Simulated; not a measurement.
# Relative stability

The two ends of one reaction step of C2H7AlCl2O, singlet (PBE0-D4/def2-TZVP).

A:

```xyz
13
angstrom
Al -1.3179 0.3073 0.1404
C 0.5902 -1.4688 1.3836
Cl -2.1758 -1.0856 -1.1590
Cl -2.1890 0.6645 1.9922
H 0.8383 -0.4470 1.0788
O -0.1506 1.3622 -0.4217
C 0.5611 1.4969 -1.6207
H -0.3205 -1.8505 0.9099
H 1.4111 -2.1148 1.0743
H 0.4616 -1.4948 2.4634
H 0.1681 0.8516 -2.4142
H 1.6150 1.2447 -1.4637
H 0.5080 2.5342 -1.9632
```

B:

Al1  (-0.834, -0.422, 0.347)
C2  (0.024, -1.658, 1.573)
Cl3  (-1.601, -1.226, -1.478)
Cl4  (-1.990, 1.194, 1.103)
H5  (1.387, -0.011, -0.664)
O6  (0.681, 0.576, -0.373)
C7  (0.484, 1.632, -1.337)
H8  (-0.722, -2.311, 2.035)
H9  (0.745, -2.312, 1.072)
H10  (0.542, -1.135, 2.382)
H11  (0.135, 1.214, -2.282)
H12  (1.422, 2.173, -1.462)
H13  (-0.274, 2.286, -0.915)
(Å)

Program: an electronic-structure code. Basis: def2-TZVPP. Cores are frozen in the correlated methods. B3LYP uses VWN-RPA correlation.

**Question.** Which structure is lower at CCSD(T), and by how much? (An estimate is asked for; the value comes from the calculation.)

**Answer.** The calculation gives: A, by 5.32 kcal/mol (electronic energy, against the other). By their contacts, A is a complex of CH₃AlCl₂O ([CH3][O][Al]([Cl])[Cl]) + CH₄ and B is C₂H₇AlCl₂O ([CH3][OH][Al]([CH3])([Cl])[Cl]).

All methods give the same order:

| method | E(B) − E(A) (kcal/mol) |
| --- | --- |
| SPW92 | 2.71 |
| PBE-D4 | 5.74 |
| BLYP-D4 | 7.95 |
| r2SCAN-D4 | 5.82 |
| B97M-V | 6.48 |
| PBE0-D4 | 4.54 |
| B3LYP-D4 | 6.84 |
| r2SCAN0-D4 | 4.87 |
| BHLYP-D4 | 5.80 |
| CAM-B3LYP-D4 | 6.00 |
| wB97X-V | 5.01 |
| wB97M-V | 4.82 |
| B2PLYP | 6.96 |
| PBE-QIDH | 4.49 |
| RPA on PBE | 5.77 |
| HF | 7.29 |
| MP2 | 5.62 |
| CCSD | 5.47 |
| CCSD(T) | 5.32 |

No T1 diagnostic of these runs exceeds 0.010.

Labels in which every atom is bracketed show which atoms are joined, not bond orders.

For scale, one of the runs: CCSD(T)/def2-TZVPP, 317 basis functions, launched by `dft run in.yaml --threads 4 --pin off --events-out ev --progress --plain --max-ram 46080MiB --backend cuda --devices 0, --max-vram 37GiB`. Hardware: 4 CPU threads of an AMD EPYC 7R13 and a share of one NVIDIA H100, shared host. Wall time 7 s; peak host memory 0.86 GiB.
